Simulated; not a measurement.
Es I, configuration [Rn] 5f11 7s2. All-electron calculation, scalar-relativistic Kohn-Sham, LDA (Slater exchange, VWN5 correlation), spin-polarised, spherical densities, point nucleus; open shells are filled with parallel spins first (spin-orbit coupling, left out, can overturn this in heavy ions); hard spherical wall at 2 bohr. Program: a radial shooting solver on a logarithmic mesh with Libxc functionals.

Unscreened Slater integrals over Kohn-Sham orbitals (hartree). They are taken over the spin-up orbitals. Empty in this configuration: 6d.

integral,value
"F0(7s,7s)",0.72479
"F0(7s,5f)",0.79328
"G3(7s,5f)",0.11408
"F0(7s,6p)",0.71799
"G1(7s,6p)",0.099835
"F0(7s,6d)",0.71263
"G2(7s,6d)",0.14357
"F0(5f,5f)",0.90219
"F2(5f,5f)",0.47714
"F4(5f,5f)",0.31955
"F6(5f,5f)",0.23729
"F0(5f,6p)",0.78644
"F2(5f,6p)",0.38914
"G2(5f,6p)",0.23791
"G4(5f,6p)",0.19212
"F0(5f,6d)",0.77638
"F2(5f,6d)",0.36211
"F4(5f,6d)",0.22612
"G1(5f,6d)",0.16504
"G3(5f,6d)",0.16264
"G5(5f,6d)",0.13804
"F0(6p,6p)",0.72693
"F2(6p,6p)",0.42118
"F0(6p,6d)",0.71726
"F2(6p,6d)",0.39816
"G1(6p,6d)",0.46248
"G3(6p,6d)",0.31222
"F0(6d,6d)",0.71142
"F2(6d,6d)",0.38861
"F4(6d,6d)",0.28117

Derived for the open shells (J is the average intra-shell exchange parameter used in DFT+U). 5f: F4/F2 = 0.670, F6/F2 = 0.497, J = (286 F2 + 195 F4 + 250 F6)/6435 = 0.04011 hartree.

Time and hardware: the run behind this needed 0.36 s of wall time on one thread (processor not recorded).
